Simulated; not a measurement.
Born–Oppenheimer molecular dynamics of C₂H₂I (5 atoms, charge 0, multiplicity 2). It starts at the highest image of a converged band, a first-order saddle point between two minima.

Level of theory: UKS PBE0/def2-SVP.

| Quantity | Value |
| --- | --- |
| ensemble | NVE (velocity Verlet) |
| time step | 0.5 fs |
| steps asked | 184 |
| starting velocities drawn for | 300 K |
| seed | 2778 |

Frames 1 fs apart, positions in Å.

Velocities at 30.0 fs (Å/ps):

```
C -3.23 2.53 -1.15
C -2.71 -0.31 -0.98
I 0.08 -0.13 0.05
H 48.95 10.91 14.13
H 11.85 -20.93 5.11
```

```xyz
5
Properties=species:S:1:pos:R:3 time_fs=30.0 energy_less_start_eV=-0.073 T=490
C -0.585 -0.705 -0.169
C 0.088 0.403 -0.041
I 2.030 0.454 0.889
H -0.388 -1.765 0.033
H -0.221 1.416 -0.446
5
Properties=species:S:1:pos:R:3 time_fs=31.0 energy_less_start_eV=-0.077 T=498
C -0.588 -0.703 -0.170
C 0.086 0.403 -0.042
I 2.030 0.454 0.889
H -0.341 -1.753 0.047
H -0.208 1.391 -0.438
5
Properties=species:S:1:pos:R:3 time_fs=32.0 energy_less_start_eV=-0.043 T=412
C -0.590 -0.701 -0.171
C 0.083 0.404 -0.043
I 2.030 0.454 0.889
H -0.299 -1.739 0.061
H -0.194 1.363 -0.428
5
Properties=species:S:1:pos:R:3 time_fs=33.0 energy_less_start_eV=0.018 T=256
C -0.592 -0.699 -0.172
C 0.080 0.404 -0.045
I 2.030 0.453 0.889
H -0.263 -1.723 0.073
H -0.182 1.344 -0.419
5
Properties=species:S:1:pos:R:3 time_fs=34.0 energy_less_start_eV=0.054 T=163
C -0.592 -0.698 -0.172
C 0.077 0.404 -0.046
I 2.030 0.453 0.889
H -0.233 -1.707 0.084
H -0.176 1.342 -0.414
5
Properties=species:S:1:pos:R:3 time_fs=35.0 energy_less_start_eV=0.046 T=183
C -0.592 -0.698 -0.172
C 0.075 0.402 -0.047
I 2.030 0.453 0.889
H -0.211 -1.690 0.094
H -0.174 1.359 -0.415
5
Properties=species:S:1:pos:R:3 time_fs=36.0 energy_less_start_eV=0.037 T=204
C -0.592 -0.699 -0.172
C 0.074 0.401 -0.048
I 2.030 0.453 0.889
H -0.197 -1.677 0.103
H -0.177 1.390 -0.420
5
Properties=species:S:1:pos:R:3 time_fs=37.0 energy_less_start_eV=0.057 T=154
C -0.590 -0.700 -0.171
C 0.073 0.400 -0.049
I 2.030 0.453 0.889
H -0.190 -1.669 0.111
H -0.182 1.423 -0.424
5
Properties=species:S:1:pos:R:3 time_fs=38.0 energy_less_start_eV=0.082 T=90
C -0.588 -0.702 -0.171
C 0.072 0.401 -0.050
I 2.030 0.453 0.889
H -0.189 -1.667 0.118
H -0.186 1.449 -0.424
5
Properties=species:S:1:pos:R:3 time_fs=39.0 energy_less_start_eV=0.078 T=101
C -0.585 -0.704 -0.170
C 0.071 0.404 -0.052
I 2.029 0.452 0.889
H -0.195 -1.672 0.125
H -0.188 1.461 -0.419
5
Properties=species:S:1:pos:R:3 time_fs=40.0 energy_less_start_eV=0.037 T=206
C -0.582 -0.706 -0.168
C 0.070 0.410 -0.054
I 2.029 0.452 0.889
H -0.207 -1.684 0.132
H -0.189 1.458 -0.409
5
Properties=species:S:1:pos:R:3 time_fs=41.0 energy_less_start_eV=-0.015 T=339
C -0.578 -0.709 -0.167
C 0.069 0.417 -0.057
I 2.029 0.452 0.889
H -0.225 -1.700 0.137
H -0.188 1.443 -0.394
```

Of the whole run (92 fs, mean temperature of the second half 317 K): The conserved energy stayed within 0.29 meV per atom of its start (net change 0.15 meV per atom), so the integration is sound. A run of 0.092 ps of so small a system gives no equilibrium averages.

Run time: 11 min on 1 thread of Arm Neoverse V1, on a shared host, peak memory 0.16 GiB.
